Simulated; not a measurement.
Gas-phase electronic energies from the program, PBE0-D4/def2-TZVP geometries. CCSD(T)/CBS adds triple-zeta CCSD(T) − MP2 to the extrapolated MP2 energy (def2 sets, frozen cores). DFT in def2-TZVPP. Elements past krypton have def2 core potentials. For Ga, Sn outer-core shells are correlated without core-valence functions, which leaves a few kJ/mol of doubt a bond. Scalar relativity is left out up to krypton. Each species was taken in one conformer, which may not be the lowest.

`BN=CO` + `[CH3][SnH2][GaH2]` → `[BH2][SnH2][CH3]` + `O/C=[N]/[GaH2]`  (redistribution)

| level | ΔE (kJ/mol) |
| --- | --- |
| BLYP-D4 | 150.4 |
| RPA@PBE/def2-TZVPP | 120.7 |

Question: What does CCSD(T)/CBS give? (An estimate is asked.)

Answer: The calculation gave: +132.1 kJ/mol. The listed levels differ from it by 18.3, -11.4 kJ/mol.

Largest T1 diagnostic among the species: 0.016.

Leaving LDA and LC-ωPBE aside and taking each functional with its dispersion term where it has one, the values, not all of them listed here, spread over 20.7 kJ/mol, from ωB97X-V to PBE-D4. LDA lies +9.5 kJ/mol from PBE without D4. At CCSD(T), def2-SVP lies +7.9 kJ/mol from the extrapolated value and def2-TZVPP −4.1 kJ/mol. From PBE to PBE0 (25 % exact exchange), in def2-TZVPP and without D4, ΔE moves by −4.6 kJ/mol.

CCSD(T)/CBS has its own doubt, a few kJ/mol and more with outer-core shells, so smaller differences from it don't rank the levels.

Wall-clock times of runs on species here (8 to 10 atoms): BLYP-D4/def2-TZVPP single point (4 runs), 0.9 to 3.7 s each; PBE0-D4/def2-TZVPP single point (4 runs), 1.4 to 6 s each; wB97X-V/def2-TZVPP single point (4 runs), 3.3 to 15 s each; PBE0-D4/def2-TZVP vibrational analysis (4 runs), 52 s to 4.2 min each. They ran on 2 threads of various AMD EPYC and Arm Neoverse processors. The hosts were shared, so the times are rough. The program was a development build.
